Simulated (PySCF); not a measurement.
# Bonding in 2-fluorothioanisole

Species: 2-fluorothioanisole, C₇H₇FS.
Numbering: `[CH3:1][S:2][c:3]1[cH:4][cH:5][cH:6][cH:7][c:8]1[F:9]` (hydrogens: H10, H11, H12 on C1; H13 on C4; H14 on C5; H15 on C6; H16 on C7)

Structure used (PBE0-D3(BJ)/def2-SVP), in Å, numbered top down from 1:
```
atom  x, y, z in Å
C1     2.989   -0.008    0.514
S2     1.830   -1.101   -0.319
C3     0.286   -0.321    0.005
C4     0.092    0.847    0.749
C5    -1.188    1.370    0.938
C6    -2.298    0.736    0.387
C7    -2.124   -0.431   -0.358
C8    -0.850   -0.939   -0.537
F9    -0.682   -2.056   -1.246
H10    3.982   -0.443    0.336
H11    2.970    1.008    0.092
H12    2.812    0.029    1.599
H13    0.947    1.361    1.190
H14   -1.312    2.284    1.523
H15   -3.300    1.144    0.534
H16   -2.966   -0.962   -0.807
```

Bond orders from the PBE0/pcSseg-1 density (PySCF). Geometry: PBE0-D3(BJ)/def2-SVP, one conformer, isolated molecule.

(1) How far do the computed orders between heavy atoms stray from the drawn ones?

(2) Give the Mayer order of every bond, beside its length.

Results:

(1) The largest departure is 0.209, at C8–C3 (drawn aromatic, 1.291), counting aromatic bonds as 1.5. The bonds drawn aromatic range from 1.29 to 1.48.

(2) 
```csv
bond,drawn as,length (Å),Mayer order
C1–S2,single,1.798,1.009
S2–C3,single,1.760,1.106
C3–C4,aromatic,1.399,1.333
C4–C5,aromatic,1.396,1.451
C5–C6,aromatic,1.392,1.443
C6–C7,aromatic,1.396,1.392
C7–C8,aromatic,1.384,1.481
C8–F9,single,1.333,0.931
C8–C3,aromatic,1.402,1.291
C1–H10,single,1.098,0.953
C1–H11,single,1.100,0.937
C1–H12,single,1.100,0.937
C4–H13,single,1.090,0.961
C5–H14,single,1.092,0.961
C6–H15,single,1.092,0.963
C7–H16,single,1.092,0.939
```

By pair of heavy elements: C–S: lowest C1–S2 (1.009, 1.798 Å), highest S2–C3 (1.106, 1.760 Å). C–C: lowest C8–C3 (1.291, 1.402 Å), highest C7–C8 (1.481, 1.384 Å).

Problem. Sum the orders of all bonds at each heavy atom with more than one neighbour and set the sums beside the valence in the SMILES.

Solution. C1 3.836 (drawn 4), S2 2.115 (drawn 2), C3 3.730 (drawn 4), C4 3.745 (drawn 4), C5 3.855 (drawn 4), C6 3.798 (drawn 4), C7 3.812 (drawn 4), C8 3.703 (drawn 4). Orders between atoms that aren't bonded are not in these sums.

The Mayer order sums products of elements of PS (density times overlap matrix) between the two atoms' basis functions, so it depends on the basis set.

These values come from a run that also computed NMR shieldings. Time: 27 s. Hardware: an Arm Neoverse V1 with one thread (shared host).
